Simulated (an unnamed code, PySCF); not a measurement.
Species: SeCl, charge 1, multiplicity 1. SMILES: Cl[Se+]
Coordinates optimised at B3LYP-D3(BJ)/def2-TZVP (unnamed code):
```xyz
2

Se     0.0000     0.0000    -0.6808
Cl     0.0000     0.0000     1.3615
```
Charge +1, spin multiplicity 1. This closed-shell singlet (restricted reference) is an excited state: SeCl+ is valence-isoelectronic with O2 and SO and has a triplet ground state. All values below are for ionisation from the singlet.

Quantity: vertical ionisation energy (to the doublet state of charge +2; each state is the SCF solution reached for its spin; the UHF <S^2> is 1.50 for the doublet (pure: 0.75); for the doublet T1 is 0.094; for the singlet the Hartree-Fock reference is unstable and T1 is 0.028), in eV. Cores are frozen in MP2, double hybrids, RPA and coupled cluster. Open shells: UHF or UKS. Spin-orbit coupling is left out. The frozen core is the preceding noble-gas configuration, with the filled d and f shells of earlier blocks. Non-relativistic. Basis-set limits of correlation are two-point, X^-3; Hartree-Fock from the larger set.

```csv
level,program,vertical ionisation energy (eV)
HF/def2-SVPD,unnamed code,15.99
PBE/def2-TZVPD,unnamed code,16.77
B3LYP/def2-TZVPD,unnamed code,16.99
M06-2X/def2-TZVPD,PySCF,17.07
```

Question: Estimate the value at CCSD(T)/CBS(def2-TZVPPD,def2-QZVPPD) as computed with the unnamed code.

Answer: 17.18 eV
